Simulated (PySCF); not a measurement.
`C1=C(C)C=C(Cl)CC1`, C7H9Cl

Molfile (atoms numbered from 1):
```
C7H9Cl
     RDKit          3D

 17 17  0  0  0  0  0  0  0  0999 V2000
    2.0157    0.3746   -0.1823 C   0  0  0  0  0  0  0  0  0  0  0  0
    0.5252    0.2794   -0.0749 C   0  0  0  0  0  0  0  0  0  0  0  0
   -0.1355   -0.8866    0.0579 C   0  0  0  0  0  0  0  0  0  0  0  0
   -1.6356   -0.9269    0.0929 C   0  0  0  0  0  0  0  0  0  0  0  0
   -2.2346    0.3297    0.7178 C   0  0  0  0  0  0  0  0  0  0  0  0
   -1.5334    1.5567    0.2183 C   0  0  0  0  0  0  0  0  0  0  0  0
   -2.4392    3.0326    0.2359 Cl  0  0  0  0  0  0  0  0  0  0  0  0
   -0.2400    1.5316   -0.1399 C   0  0  0  0  0  0  0  0  0  0  0  0
    2.4336    0.9987    0.6251 H   0  0  0  0  0  0  0  0  0  0  0  0
    2.3121    0.8472   -1.1337 H   0  0  0  0  0  0  0  0  0  0  0  0
    2.4882   -0.6161   -0.1303 H   0  0  0  0  0  0  0  0  0  0  0  0
    0.4193   -1.8296    0.0744 H   0  0  0  0  0  0  0  0  0  0  0  0
   -2.0097   -1.0339   -0.9452 H   0  0  0  0  0  0  0  0  0  0  0  0
   -1.9924   -1.8166    0.6336 H   0  0  0  0  0  0  0  0  0  0  0  0
   -2.1306    0.3049    1.8201 H   0  0  0  0  0  0  0  0  0  0  0  0
   -3.3119    0.3971    0.5087 H   0  0  0  0  0  0  0  0  0  0  0  0
    0.2627    2.4519   -0.4466 H   0  0  0  0  0  0  0  0  0  0  0  0
  1  2  1  0
  2  3  2  0
  3  4  1  0
  4  5  1  0
  5  6  1  0
  6  7  1  0
  6  8  2  0
  8  2  1  0
  1  9  1  0
  1 10  1  0
  1 11  1  0
  3 12  1  0
  4 13  1  0
  4 14  1  0
  5 15  1  0
  5 16  1  0
  8 17  1  0
M  END
```

Method: quadratic response B3LYP/def2-SVPD first hyperpolarisability, Taylor convention, gas phase (PySCF). Geometry: PBE0-D3(BJ)/def2-SVP.

Task: Give the tensor of the second harmonic β(−2ω;ω,ω) at 1064 nm in the axes of these coordinates.

Result: In au, Taylor convention; rows are the first index (the induced dipole):
```tsv
	xx	yy	zz	xy	xz	yz
x	-63.2	-83.7	+21.5	+40.7	+8.7	+10.2
y	+47.7	+84.0	+7.2	-81.8	+11.2	-1.5
z	+10.4	-1.4	-36.8	+10.7	+20.4	+5.8
```
Norm of βᵢ = ⅓ Σⱼ (βᵢⱼⱼ + βⱼᵢⱼ + βⱼⱼᵢ): 185.0 au, hyper-Rayleigh value 80.9 au.

Run time: the PySCF run behind this (17 atoms in its input) took 42 s of wall time on one thread of Arm Neoverse V2, with a peak memory of 0.92 GiB. The host was shared with other jobs, which can slow a run.
